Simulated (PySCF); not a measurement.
## A small calculation by hand: refractive index and permittivity of the vapour

Al(H)3(SH2) (AlH₅S), SMILES S.[AlH3] (of its parts, which are bonded in the computed structure), neutral, multiplicity 1.

The structure is a stationary point at PBE0-D3(BJ)/def2-TZVP.

HF/def2-TZVPD (PySCF) gives a mean static polarisability of 53.6 bohr³ and a dipole moment of 3.75 D. Take an ideal gas at 298.15 K and 0.1 bar, whether or not the substance is that volatile.

Task: Work out n − 1 in the optical limit and the static ε − 1.

Result: 
Polarisability volume α' = 53.6 × 0.148185 = 7.94 Å³. Number density N = p/kT = 2.43e-6 Å⁻³.
Dilute limit of Lorentz–Lorenz: n − 1 = 2π N α' = 0.00012.
Orientation term of Debye: μ²/(3kT) = 8.098 Å³ × μ²(D²) = 113.88 Å³.
ε − 1 = 4π N (α' + μ²/3kT) = 0.0037. Orientation of the dipole supplies 93 % of the static response; it can't follow optical fields. Vibrational polarisation and dispersion are left out.
